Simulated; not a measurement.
Polarisability of the iridium ion Ir2+, [Xe] 4f14 5d7, at imaginary frequency. All-electron calculation, scalar-relativistic Kohn-Sham, LB94 model potential, spin-polarised, spherical densities, finite nucleus; open shells are filled with parallel spins first (spin-orbit coupling, left out, can overturn this in heavy ions); Fermi nuclear charge, rms radius 5.4032 fm. Program: a radial shooting solver on a logarithmic mesh with Libxc functionals. Response by self-consistent Sternheimer equations with the Hartree and adiabatic LDA kernel, the relativistic mass of each level held fixed and spin-orbit coupling left out.

| w (hartree) | alpha1(iw) (bohr^3) |
|---|---|
| 0.00266 | 9.779 |
| 0.0143 | 9.774 |
| 0.0360 | 9.748 |
| 0.0697 | 9.665 |
| 0.118 | 9.465 |
| 0.186 | 9.060 |
| 0.280 | 8.365 |
| 0.413 | 7.353 |
| 0.605 | 6.091 |
| 0.892 | 4.692 |
| 1.35 | 3.277 |
| 2.12 | 1.996 |
| 3.59 | 1.004 |
| 6.94 | 0.3900 |
| 17.5 | 0.09781 |

Static values: alpha1 = 9.779 bohr^3 (1.449 angstrom^3; uncoupled 15.57). C6 = 63.33, triple-dipole C9 = 419.0 atomic units. One-pole (London) frequency 4 C6 / (3 alpha1^2) = 0.883 hartree, against 1.150 for minus the highest occupied eigenvalue.

Timing: the calculation behind this needed 1.9 s on one thread (processor not recorded).
